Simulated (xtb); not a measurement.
Al(Me)(PH2)2 (CH₇AlP₂), SMILES [CH3][Al]([PH2])[PH2]. All values are semi-empirical tight-binding results from xtb (GFN2-xTB unless named), good for trends rather than for accurate numbers. Coordinates come from a GFN2-xTB optimisation. The values are those of a single conformer.

For metal compounds this method's bond lengths and energies can be far off.

Problem. Estimate the properties. (Estimate from the structure and the level; the computed values follow.)

Solution. 
```yaml
orbital_gap: 3.15 eV
zero_point_energy: 41.3 kcal/mol
G − E(el) at 298.15 K (modified RRHO): 19.1 kcal/mol
```
